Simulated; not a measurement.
Input (B97M-V/def2-TZVPD):

Input:
```yaml
crystal:
  periodic: [false, false, false]
  atoms:
    - {symbol: Te, position_ang: [-0.00255578, -0.25072198, 0.06810563]}
    - {symbol: F, position_ang: [2.05783164, -0.11350713, 0.01357017]}
    - {symbol: F, position_ang: [0.01659338, 1.62780796, -0.44217460]}
    - {symbol: F, position_ang: [-2.05965827, -0.06568495, 0.03510521]}
basis:
  gaussian:
    orbitals: def2-TZVPD
hamiltonian:
  xc: {name: B97M-V}
total_charge: -1
output: {forces: true}
```

Output:

```
Functional definition: B97M-V
integrals: 0.10 GiB planned
1040 factors; their error is unknown
mean field: 0.73 GiB planned
mean field evaluation 1: about -15446.4837 eV, gradient 2.4e1 eV
mean field evaluation 2: about -15444.5158 eV, gradient 4.3e1 eV
mean field evaluation 4: about -15447.5960 eV, gradient 1.8e0 eV
mean field evaluation 8: about -15447.5940 eV, gradient 1.7e-1 eV
mean field evaluation 16: about -15447.5940 eV, gradient 4.3e-6 eV
mean field -15447.59404161 eV, -567.6886102737 hartree, gradient 4.2e-6 eV, S^2 0.000000; 0 other end points of the search recorded, 0 dependent functions left out
the calculation of the forces begins
reference -15447.59413972 eV, -567.6886138795 hartree; 26, 26 occupied and 153, 153 virtual orbitals, 1040 factors
Total energy: -15447.59413972 eV, -567.6886138795 hartree
Atom 0 at    -0.002556    -0.250722     0.068106 Å, force     0.003457     0.339088    -0.092109 eV/Å
Atom 1 at     2.057832    -0.113507     0.013570 Å, force    -0.296231     0.034423    -0.006864 eV/Å
Atom 2 at     0.016593     1.627808    -0.442175 Å, force    -0.004088    -0.401045     0.108939 eV/Å
Atom 3 at    -2.059658    -0.065685     0.035105 Å, force     0.296863     0.027534    -0.009966 eV/Å
Dipole moment:    -0.003517    -0.345055     0.093730 e Å
```
